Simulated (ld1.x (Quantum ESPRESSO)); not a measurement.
## Pseudopotential generation for radon: RRKJ, PBE, fully relativistic.

The input file (ld1.x (Quantum ESPRESSO) 7.5):

```
&input
   title='Rn', zed=86., rel=2, dft='PBE', iswitch=3,
   config='[Xe] 4f14 5d10 6s2 6p6', rel_dist='average',
   nld=5, rlderiv=1.80, eminld=-5.0, emaxld=5.0, deld=0.02
 /
 &inputp
   pseudotype=2, tm=.false., rho0=0.02, lloc=2,
   nlcc=.false.,
   file_pseudopw='Rn.UPF', file_wfcaegen='ae.wfc', file_wfcncgen='nc.wfc', file_beta='beta', file_chi='chi'
 /
3
6S  1  0   2.00   0.00  1.45  1.45  0.0
6P  2  1   6.00   0.00  1.65  1.65  0.0
5D  3  2  10.00   0.00  1.60  1.60  0.0
 &test
   configts(1)='5d10 6s2 6p6'
 /
```

Command:

```bash
ld1.x < Rn.in > Rn.out
```

Output (shortened: banner, matrices, multipoles, cross overlaps and the repeated all-electron block are left out):

```
[... start of the log left out ...]
     s(4D/4D) =  1.000000  <r> =   0.4034  <r2> =    0.1875  r(max) =   0.3663
     s(4F/4F) =  1.000000  <r> =   0.4044  <r2> =    0.1937  r(max) =   0.3192
     s(4F/4F) =  1.000000  <r> =   0.4102  <r2> =    0.1992  r(max) =   0.3232
     s(5D/5D) =  1.000000  <r> =   1.0580  <r2> =    1.2819  r(max) =   0.9237
     s(5D/5D) =  1.000000  <r> =   1.0930  <r2> =    1.3692  r(max) =   0.9471
     s(6S/6S) =  1.000000  <r> =   1.8683  <r2> =    3.9309  r(max) =   1.6416
     s(6P/6P) =  1.000000  <r> =   2.2346  <r2> =    5.7085  r(max) =   1.8835
     s(6P/6P) =  1.000000  <r> =   2.5962  <r2> =    7.7556  r(max) =   2.1343

     ------------------------ End of All-electron run ------------------------

     --------------------- Generating NC pseudopotential ---------------------

      Generating local pot.: lloc=2, j= 1.50, matching radius rcloc =   1.6000

      Generating local pot.: lloc=2, j= 2.50, matching radius rcloc =   1.6000

     Fully relativistic calculation: |psi|^2

     Wfc 6S LC norm =  0.99983229 SC norm =  0.00016068 missing  0.00000703

     Wfc 6P LC norm =  0.99988509 SC norm =  0.00011432 missing  0.00000059

     Wfc 6P LC norm =  0.99991615 SC norm =  0.00007349 missing  0.00001036
     Message from routine compute phi:
     negative determinant

      ld=   0.618458 f2ae  3.119609 faenor  0.235174
           0        1286        1285   99.052766564757192

 %%%%%%%%%%%%%%%%%%%%%%%%%%%%%%%%%%%%%%%%%%%%%%%%%%%%%%%%%%%%%%%%%%%%%%%%%%%%%%
     Error in routine compute_chi (1):
     n is too large
 %%%%%%%%%%%%%%%%%%%%%%%%%%%%%%%%%%%%%%%%%%%%%%%%%%%%%%%%%%%%%%%%%%%%%%%%%%%%%%

     stopping ...
```

The run stopped because the Bessel-function wave could not be built (negative determinant in compute_phi), and the routine for χ then failed on it.

The run took about 0.15 s on one core of a shared server CPU.
